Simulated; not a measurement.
One start relaxed at several levels (unnamed code in def2-TZVP with def2 ECPs; correlated levels with the program's default frozen cores; r2SCANh unrestricted, CAM-B3LYP unrestricted, MP2 restricted, CCSD(T) restricted): [BaF]+, multiplicity 1.

```xyz
2

Ba    -0.5890    -0.5557    -0.8569
F      0.5890     0.5557     0.8569
```
Charge +1, spin multiplicity 1.

MP2 started from a stationary point reached with r2SCANh/def2-TZVP with def2 ECPs; CCSD(T) started from a stationary point reached with r2SCANh/def2-TZVP with def2 ECPs. Bonds are judged by distance (1.2 times the sum of covalent radii, 1.32 for bridging hydrogen, 1.5 where pieces are held stiffly; atoms across a flat four-ring of two O, N, S or halogen bridges, and doubly bridged s-block atoms, are not joined).

```
level      first stationary point  lowering from it (kcal/mol)  final structure  point group  Ba–F bonds (Å)  lowest mode (cm⁻¹)  rough cost (core-s, shared machine)
---------  ----------------------  ---------------------------  ---------------  -----------  --------------  ------------------  -----------------------------------
r2SCANh                   minimum                          0.0       same bonds          C∞v           2.089                 540                                   40
CAM-B3LYP                 minimum                          0.0       same bonds          C∞v           2.086                 539                                   30
MP2                       minimum                          0.0       same bonds          C∞v           2.098                 530        20 (from a pre-relaxed start)
CCSD(T)                   minimum                          0.0       same bonds          C∞v      (withheld)          (withheld)       200 (from a pre-relaxed start)
```

### Question
Estimate the withheld CCSD(T) entries.

### Answer

- CCSD(T), Ba–F bonds (Å): 2.100
- CCSD(T), lowest mode (cm⁻¹): 528

No other multiplicity that converged ends lower. Spin–orbit coupling is left out, which matters for heavy atoms.
r2SCANh, CAM-B3LYP: At the end point <S²> = 0.00.
CCSD(T): Frozen orbitals beyond the core potentials: 1.
